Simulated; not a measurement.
Input:
A basis named .json is the Basis Set Exchange file of that set.

Input:
```yaml
crystal:
  periodic: [false, false, false]
  atoms:
    - {symbol: Cr, position_ang: [-0.00000000, -0.00000000, -1.11168607]}
    - {symbol: Mo, position_ang: [0.00000000, 0.00000000, 0.63524918]}
basis:
  gaussian:
    orbitals: def2-QZVPP.json
magnetization: {spin_polarized: false}
correlation: {method: ccsd_t, electrons: outside_noble_gas}
```

**Question.** What final total energy does it print?

**Answer.** -1111.15675 Eh (CCSD(T)/def2-QZVPP). The basis has 174 functions. The run takes roughly 10 core-minutes.

This is not a reliable ground-state energy of CrMo. The restricted Hartree–Fock reference used (-1110.3817 Eh) is a saddle point: a restricted minimum lies at -1110.4977 Eh and a spin-broken unrestricted solution at -1110.7227 Eh. The T1 diagnostic is 0.13, far outside the single-reference range. The program flags the result as in doubt because, for 10 electrons in 10 natural orbitals, full CI differs from the method by -1.125 eV.
